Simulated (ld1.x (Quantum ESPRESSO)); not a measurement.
**Configuration tests for Ta (ultrasoft)**

| Item | Value |
| --- | --- |
| Element | Ta |
| Generator | ld1.x (Quantum ESPRESSO) 7.5 |
| Type | ultrasoft |
| Functional | PBE |
| Relativity | fully relativistic |
| Frozen core | [Xe] 4f14 |
| Valence charge | 5 |
| Reference configuration | 5d3 6s2 6p0 |
| Partial waves | 6s (bound): rcut 2.05, rcutus 2.85 bohr; 6s channel at 3.25 Ry: rcut 2.05, rcutus 2.85 bohr; 6p (bound, empty): rcut 3.25, rcutus 4.50 bohr; 6p channel at 2.55 Ry: rcut 3.25, rcutus 4.50 bohr; 5d (bound): rcut 2.15, rcutus 2.60 bohr; 5d channel at 1 Ry: rcut 2.15, rcutus 2.60 bohr |
| Local potential | all-electron potential smoothed inside 3.85 bohr (lloc = -2) |
| Core correction | a·sin(br)/r model core inside 2.55 bohr |
| Augmentation charge | built from norm-conserving waves at rcut, not smoothed further |

Open shells are filled in proportion to 2j + 1 (rel_dist='average').

Energies are relative to the spin-unpolarised reference configuration 5d3 6s2 6p0; without spin polarisation the order of configurations can differ from experiment.

Its overlap operator is not positive definite in a basis up to 400 Ry (lowest eigenvalue s -0.76), so the file is unfit for use: the generalised eigenproblem breaks down once the basis is large enough, and its test numbers describe a broken file.

| valence configuration | charge | ΔE all-electron (eV) | error AE − PS (meV) |
| --- | --- | --- | --- |
| 5d3 6s1 6p0 | +1 | 8.471 | -9.9 |
| 5d3 6s0 6p0 | +2 | 23.445 | -59 |
| 5d2 6s0 6p0 | +3 | 47.037 | -479 |
| 5d3 6s1 6p1 | 0 | 4.146 | -7.9 |
| 5d4 6s1 6p0 | 0 | 2.089 | -14 |
| 5d3 6s0 6p1 | +1 | 13.504 | -69 |
| 5d3.5 6s1.5 6p0 | 0 | 0.987 | -2.8 |

Levels in the configuration 5d4 6s1 6p0:

```tsv
level	all-electron (eV)	pseudo (eV)
5d j=3/2	-2.978	-2.899
5d j=5/2	-2.450	-2.381
6s j=1/2	-4.971	-4.929
```

A Bessel basis up to 400 Ry misses an occupied level by 0.13 Ry, so cutoffs and ghosts were not judged.

Run time: the calculation behind this needed 2.9 s of wall time on one thread (processor not recorded).
